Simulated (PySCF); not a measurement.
C₂H₉GeNO₂.
Atom-mapped SMILES: `[CH3:1][O:2][CH2:3][O:4][GeH2:5][NH2:6]` (hydrogens: H7, H8, H9 on C1; H10, H11 on C3; H12, H13 on Ge5; H14, H15 on N6)

Structure used (GFN2-xTB), in Å, numbered top down from 1:
```xyz
15
C2H9GeNO2 angstrom
C     -1.962    0.204    0.782
O     -1.003    0.693   -0.133
C     -0.641   -0.233   -1.115
O      0.230   -1.196   -0.638
Ge     1.510   -0.671    0.472
N      2.213    0.857   -0.204
H     -1.599   -0.689    1.301
H     -2.135    1.001    1.502
H     -2.896   -0.037    0.264
H     -0.169    0.357   -1.911
H     -1.528   -0.747   -1.519
H      2.491   -1.789    0.347
H      0.929   -0.579    1.872
H      3.014    1.238    0.278
H      1.540    1.600   -0.342
```

A PySCF run (density fitting, gas phase, GFN2-xTB geometry) gave HOMO -8.76 eV, LUMO 0.84 eV, dipole 1.84 D.

**Question.** Which of these levels was it?
A. B3LYP/6-31G
B. PBE0/6-311G**
C. CAM-B3LYP/pcSseg-1
D. BHandHLYP/def2-SVPD

**Answer.** D. It is BHandHLYP/def2-SVPD. All candidates on this geometry:

```
                                 level and settings                    kind  basis functions  SCF cycles      E (Eh)  HOMO (eV)  LUMO (eV)  dipole (D)
                                        B3LYP/6-31G           global hybrid               90          11  -2363.4249      -6.67       0.56        2.46
                                      PBE0/6-311G**           global hybrid              188          12  -2363.2887      -7.21       0.70        1.91
BHandHLYP/def2-SVPD, fitting basis def2-qzvpp-jkfit           global hybrid              216          10  -2363.2034      -8.76       0.84        1.84
                CAM-B3LYP/pcSseg-1, start guess sap  range-separated hybrid              171          13  -2363.6037      -8.65       1.90        1.94
```

The nearest other candidate, by the summed differences of HOMO and LUMO, is CAM-B3LYP/pcSseg-1: its HOMO differs by +0.11 eV and its LUMO by +1.06 eV. Cycle counts include a coarse-grid stage where the run had one. All basis functions are spherical, in the Pople sets too.

Wall times with 15 atoms in the input: TDDFT B3LYP/6-31G, 11 s; CAM-B3LYP/pcSseg-1 NMR shielding, 37 s; TDDFT BHandHLYP/def2-SVPD, 44 s; PBE0/6-311G** indirect spin-spin coupling, 46 s. They ran on one thread of Arm Neoverse V2. Each time covers all that its run computed. The hosts were shared with other jobs.
